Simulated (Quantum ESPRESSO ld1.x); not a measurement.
All-electron atom: At2+ in [Hg] 6p3. All-electron calculation, Dirac Kohn-Sham, LDA (Slater exchange, VWN5 correlation), spin-unpolarised, spherical densities, point nucleus; open shells fill j = l - 1/2 first. Program: ld1.x of Quantum ESPRESSO 7.5.

X-ray form factor f0, the Fourier transform of the density (f0(0) = 83):

sin(theta)/lambda (1/angstrom),f0 (electrons)
0.05,82.041
0.1,79.427
0.15,75.775
0.2,71.712
0.25,67.662
0.3,63.822
0.4,56.932
0.5,51.021
0.6,45.974
0.8,37.975
1,31.852
1.25,25.819
1.5,21.277
2,15.944

Time and hardware: the calculation behind this took 1.9 s (wall time) on one thread (processor not recorded).
